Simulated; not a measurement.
Calculated with an electronic-structure code (gas phase, PBE0-D4/def2-TZVP geometries, no zero-point term in ΔE). CCSD(T)/CBS adds triple-zeta CCSD(T) − MP2 to the extrapolated MP2 energy (def2 sets, frozen cores). Functionals use def2-TZVPP. Elements past krypton have def2 core potentials. For Re outer-core shells are correlated without core-valence functions, which leaves a few kJ/mol of doubt a bond. One conformer a species, not always the lowest.

`CO[SiH](C)S` + `[O]=[Re](=[O])(=[O])[OH]` → `CO[SiH](O)S` + `[CH3][Re](=[O])(=[O])=[O]`  (redistribution)

(1) Is it downhill or uphill in electronic energy at CCSD(T)/CBS, and by how much? (Best estimate.)

(2) What do these levels give: PBE, r2SCAN, PBE0, MP2/def2-TZVPP, HF/def2-QZVPP, CCSD/CBS(def2)? (Best estimate.)

Largest T1 diagnostic among the species: 0.024, so the coupled-cluster value is less sure than usual.

Answers

(1) The program gave: Downhill: ΔE = -0.59 eV.

(2) Computed: PBE -0.33, r2SCAN -0.39, PBE0 -0.44, MP2/def2-TZVPP -0.51, HF/def2-QZVPP -0.75, CCSD/CBS(def2) -0.66 eV.

In def2-TZVPP, CCSD(T) changes the Hartree–Fock value by +0.15 eV (the triples alone add +0.07 eV) and MP2 changes it by +0.23 eV. From PBE to PBE0 (25 % exact exchange), in def2-TZVPP and without D4, ΔE moves by −0.11 eV.

Wall-clock times of runs on species here: CCSD(T)/def2-TZVPP single point (4 runs), 15 s to 3.3 min each. They ran on 2 to 4 threads of AMD EPYC 7R13 or Arm Neoverse V1, plus one NVIDIA H100 GPU for one of the runs. Shared hosts and GPUs; development build.
